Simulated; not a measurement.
All-electron atom: Rn63+ in [Ar] 3d5.

Method: non-relativistic Kohn-Sham, PBE, spin-polarised, spherical densities, point nucleus; open shells are filled with parallel spins first (spin-orbit coupling, left out, can overturn this in heavy ions); relativity is left out, which matters for an element this heavy; computed with a radial shooting solver on a logarithmic mesh with Libxc functionals.

Energy parts (eV):
| part | energy |
|---|---|
| total | -488042.69 |
| kinetic | 488010.13 |
| electron-nucleus | -1032699.09 |
| Hartree | 62803.62 |
| exchange-correlation | -6157.35 |

Orbitals (lengths in bohr, moments of r in powers of bohr):
1s up: occ. 1; eigenvalue (eV) -91689.61; <r^4> 4.302e-07; <r> 0.01759
1s down: occ. 1; eigenvalue (eV) -91689.16; <r^4> 4.301e-07; <r> 0.01759
2s up: occ. 1; eigenvalue (eV) -19201.54; <r^4> 0.00006612; <r> 0.07341
2s down: occ. 1; eigenvalue (eV) -19166.67; <r^4> 0.00006592; <r> 0.07334
2p up: occ. 3; eigenvalue (eV) -18710.62; <r^4> 0.00004106; <r> 0.06195
2p down: occ. 3; eigenvalue (eV) -18685.64; <r^4> 0.00004086; <r> 0.06188
3s up: occ. 1; eigenvalue (eV) -7489.230; <r^4> 0.001797; <r> 0.1760
3s down: occ. 1; eigenvalue (eV) -7460.847; <r^4> 0.001811; <r> 0.1764
3p up: occ. 3; eigenvalue (eV) -7280.635; <r^4> 0.001528; <r> 0.1662
3p down: occ. 3; eigenvalue (eV) -7248.914; <r^4> 0.001543; <r> 0.1667
3d up: occ. 5; eigenvalue (eV) -6926.251; <r^4> 0.0009261; <r> 0.1432
3d down: occ. 0; eigenvalue (eV) -6883.256; <r^4> 0.0009393; <r> 0.1436

The highest occupied level is 3d up at -6926.3 eV. Summed over all electrons, <r^2> = 0.4214 bohr^2, which gives a Langevin (diamagnetic) susceptibility term of -0.334 x 10^-6 cm^3/mol.

Cost: the run behind this took 0.1 s of wall time on one thread (processor not recorded).
